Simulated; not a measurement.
Reactions of CH6BFGe, SMILES `C[B](F)[GeH3]`.

Isolated molecules relaxed with PBE0-D4/def2-TZVP; ΔE leaves out vibrations. CCSD(T)/CBS adds triple-zeta CCSD(T) − MP2 to the extrapolated MP2 energy (def2 sets, frozen cores). This one scheme is used for every species. DFT in def2-TZVPP. B3LYP here is the variant with VWN-RPA as its local correlation; programs differ in this. For Ge, Se outer-core shells are correlated without core-valence functions, which leaves a few kJ/mol of doubt a bond. Scalar relativity is left out up to krypton. Each species was taken in one conformer, which may not be the lowest.

```tsv
reaction	B3LYP-D4 (kJ/mol)	HF/CBS(def2) (kJ/mol)	CCSD/CBS(def2) (kJ/mol)	PBE0-D4 (kJ/mol)	CCSD(T)/CBS(def2) (kJ/mol)
`C[B](F)[GeH3]` + `[CH3][AlH2]` → `[CH3][AlH][B](F)[GeH3]` + CH₄	47	59	49	46	47
`C[B](F)[GeH3]` + `NC[SiH3]` → `NC[SiH2][GeH3]` + `CBF`	-32	-30	-31	-34	-32
`C[B](F)[GeH3]` + silanol → `CB(F)O[SiH3]` + GeH₄	-166	-189	-163	-158	-161
`C[B](F)[GeH3]` + `N=C1O[SiH2]1` → `[GeH3]/[N]=C1\O[SiH2]1` + `CBF`	-27	-40	-25	-17	-26
`C[B](F)[GeH3]` + `C[SeH]` → `C[Se]B(C)F` + GeH₄	-85	-83	-83	-85	-86
`C[B](F)[GeH3]` → `[BH2][GeH]([CH3])[F]`	111	93	103	117	105
`C[B](F)[GeH3]` + `[F][AlH2]` → `C[B]([GeH3])[AlH][F]` + H–F	177	197	168	163	165
`C[B](F)[GeH3]` + HCl → `F[B](Cl)[GeH3]` + CH₄	-93	-94	-89	-92	-91
`C[B](F)[GeH3]` + `C=NCF` → `C=NB(C)F` + `F[CH2][GeH3]`	-91	-90	-85	-83	-84
`C[B](F)[GeH3]` + `[AlH3]` → `C[B]([AlH2])[GeH3]` + H–F	175	198	166	161	163
```

Largest T1 diagnostic: 0.017, for `N=C1O[SiH2]1`.

Wall-clock times of runs on species here (2 to 13 atoms): PBE0-D4/def2-TZVPP single point (25 runs), 0.15 to 6 s each; B3LYP-D4/def2-TZVPP single point (25 runs), 0.25 to 9 s each; CCSD(T)/def2-TZVPP single point (25 runs), 0.25 s to 8.1 min each; PBE0-D4/def2-TZVP vibrational analysis (21 runs), 1.2 s to 5.4 min each. They ran on 2 to 4 threads of various AMD EPYC and Arm Neoverse processors (where recorded). Some hosts were shared, so the times are rough. The program was a development build.
